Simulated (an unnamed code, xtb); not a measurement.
## Two structures of C3H9BOSi

Structure a: `B[C@@H](C=O)[SiH2]C`, a singlet. Structure b: a singlet given by its coordinates. Both are isolated molecules in the gas phase, relaxed with B3LYP-D3(BJ)/def2-SVP; the shapes shown needn't be the lowest conformers.

a (Å):

```xyz
15

C     0.8692   -0.6700   -0.5922
C     0.9987   -0.6424   -2.0878
C    -1.2842    1.6632   -0.6252
B    -0.2486   -1.5590   -0.0153
O     2.0443   -0.6425   -2.6885
Si    0.3924    1.1108    0.0217
H    -1.2268   -1.8124   -0.6772
H    -0.1883   -1.9583    1.1203
H     1.8618   -0.7985   -0.1257
H     0.0183   -0.6259   -2.6360
H     1.4750    2.0074   -0.4705
H     0.4113    1.0894    1.5109
H    -1.4929    2.6966   -0.3053
H    -1.3137    1.6372   -1.7259
H    -2.0929    1.0184   -0.2471
```

b (Å):

```xyz
15

C    -1.9543    0.5731    1.4968
C     0.4488   -0.9862    0.1556
C     1.4648   -0.9030    1.2019
B    -0.1417   -2.1105    2.6275
O     1.2772   -1.4127    2.3246
Si   -1.2280   -1.1479    1.1959
H    -0.0075   -3.2807    2.3022
H    -0.3505   -1.9434    3.8088
H    -2.1762   -1.9146    0.3280
H    -2.8744    0.4944    2.0997
H    -1.2464    1.2057    2.0567
H    -2.2121    1.0862    0.5560
H     0.4777   -2.0091   -0.2707
H     0.6024   -0.2625   -0.6564
H     2.4168   -0.3584    1.0716
```

Close contacts (Å): C1–Si6 1.89, C2–C3 1.46, C2–Si6 1.98, C3–O5 1.25, B4–O5 1.61, B4–Si6 2.04, C1–H10 1.10, C1–H11 1.10, C1–H12 1.10, C2–H13 1.11, C2–H14 1.10, C3–H15 1.10, B4–H7 1.22, B4–H8 1.21, Si6–H9 1.50.

Estimate which is lower in electronic energy at CCSD(T)/def2-SVP + ΔMP2/def2-TZVPP, and by roughly how much.

The CCSD(T)/def2-SVP + ΔMP2/def2-TZVPP calculation puts structure b lower, by 3.2 kcal/mol.

Level by level:

| level | geometry | E(b) − E(a) (kcal/mol) | departure from the last row (kcal/mol) | job, with rough time for the two |
| --- | --- | --- | --- | --- |
| GFN2-xTB | GFN2-xTB | −8.5 | −5.3 | optimisation |
| HF/STO-3G | GFN2-xTB | −14.8 | −11.6 | single point, 1.5 s |
| r2SCAN-D4/def2-SVP | GFN2-xTB | −6.8 | −3.6 | single point, 12 s |
| B3LYP-D3(BJ)/def2-SVP | B3LYP-D3(BJ)/def2-SVP | −5.3 | −2.1 | optimisation, 3.2 min |
| HF/def2-SVP | B3LYP-D3(BJ)/def2-SVP | +5.2 | +8.4 | part of the CCSD(T) run |
| MP2/def2-SVP | B3LYP-D3(BJ)/def2-SVP | −3.0 | +0.2 | part of the CCSD(T) run |
| CCSD(T)/def2-SVP | B3LYP-D3(BJ)/def2-SVP | −3.6 | −0.4 | single point |
| CCSD(T)/def2-SVP + ΔMP2/def2-TZVPP | B3LYP-D3(BJ)/def2-SVP | −3.2 |  | single point, 3 min |

HF/def2-SVP puts the two in the other order. The largest departure from CCSD(T)/def2-SVP + ΔMP2/def2-TZVPP is that of HF/STO-3G, 11.6 kcal/mol. The last row adds to CCSD(T) the change of the MP2 difference between the two basis sets, here +0.4 kcal/mol.

With thermal terms from frequencies at re-optimised GFN2-xTB minima (ideal gas, soft modes damped towards free rotors, one conformer each, 298.15 K, 1 atm): the zero-point term adds +2.6 kcal/mol; ΔH is −1.3 and ΔG +0.6 kcal/mol. The free energy reverses the electronic order.

The correlated steps freeze 10 core orbitals. Mirror images aren't counted in ΔG. Run with the unnamed code, xtb 6.7.1; the last row on 2 threads of AMD EPYC (Zen 3) on a shared host.
